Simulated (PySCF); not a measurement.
Species: C₃H₁₀SSeSi.
Bonds: C1–Se2, Se2–C3, C3–C4, C4–S5, S5–Si6. Hydrogens: H7, H8, H9 on C1; H10, H11 on C3; H12, H13 on C4; H14, H15, H16 on Si6.

Method: PySCF 2.14.0, PBE0-D3(BJ)/def2-SVP geometry optimisation, gas phase.

Question: What internal coordinates does the optimisation give?

Answer: 
```json
{"bond": "C1–Se2", "length (Å)": "1.939"}
{"bond": "Se2–C3", "length (Å)": "1.950"}
{"bond": "C3–C4", "length (Å)": "1.519"}
{"bond": "C4–S5", "length (Å)": "1.828"}
{"bond": "S5–Si6", "length (Å)": "2.141"}
{"bond": "C1–H7, C1–H8, C1–H9", "length (Å)": "1.099"}
{"bond": "C3–H10, C3–H11", "length (Å)": "1.102"}
{"bond": "C4–H12, C4–H13", "length (Å)": "1.101"}
{"bond": "Si6–H14, Si6–H15, Si6–H16", "length (Å)": "1.494"}
```

Bonds in one row agree within 0.01 Å and their mean is given. A selection of angles:
```json
{"angle": "Se2–C1–H7", "degrees": "111.2"}
{"angle": "Se2–C1–H8", "degrees": "106.4"}
{"angle": "H7–C1–H8", "degrees": "108.8"}
{"angle": "H7–C1–H9", "degrees": "110.8"}
{"angle": "C1–Se2–C3", "degrees": "98.1"}
{"angle": "Se2–C3–C4", "degrees": "116.6"}
{"angle": "Se2–C3–H10", "degrees": "104.1"}
{"angle": "Se2–C3–H11", "degrees": "109.0"}
{"angle": "C4–C3–H10", "degrees": "111.1"}
{"angle": "C4–C3–H11", "degrees": "108.8"}
{"angle": "H10–C3–H11", "degrees": "106.8"}
{"angle": "C3–C4–S5", "degrees": "117.1"}
{"angle": "C3–C4–H12", "degrees": "109.4"}
{"angle": "S5–C4–H12", "degrees": "108.8"}
{"angle": "S5–C4–H13", "degrees": "103.9"}
{"angle": "H12–C4–H13", "degrees": "106.7"}
{"angle": "C4–S5–Si6", "degrees": "101.2"}
{"angle": "S5–Si6–H14", "degrees": "105.3"}
{"angle": "S5–Si6–H15", "degrees": "113.1"}
{"angle": "S5–Si6–H16", "degrees": "110.1"}
{"angle": "H14–Si6–H15", "degrees": "109.7"}
{"angle": "H15–Si6–H16", "degrees": "108.4"}
```

Dihedral angles: C1–Se2–C3–C4 49° (synclinal); Se2–C3–C4–S5 49° (synclinal); C3–C4–S5–Si6 56° (synclinal). The mirror-image conformer, all signs reversed, is as good.

S5 (sulfur bonded to C and Si) is bent (angle 101.2°). Se2 (selenium bonded to 2 C) is bent (angle 98.1°). Of the pairs four or more bonds apart, Si6···H10 is among the closest relative to their van der Waals radii: 2.99 Å, 91 % of the sum of Bondi's values. Si6 (SiH3 silicon) is distorted tetrahedral (angles from 105.3° to 113.1°).

Point group: C1 (no symmetry element, even within 0.4 Å). Not checked by PBE0-D3(BJ)/def2-SVP frequencies. The numbers are those of one conformer.

The run took 68 s wall on an Arm Neoverse V2 with one thread, shared host. That covers the optimisation of the geometry.
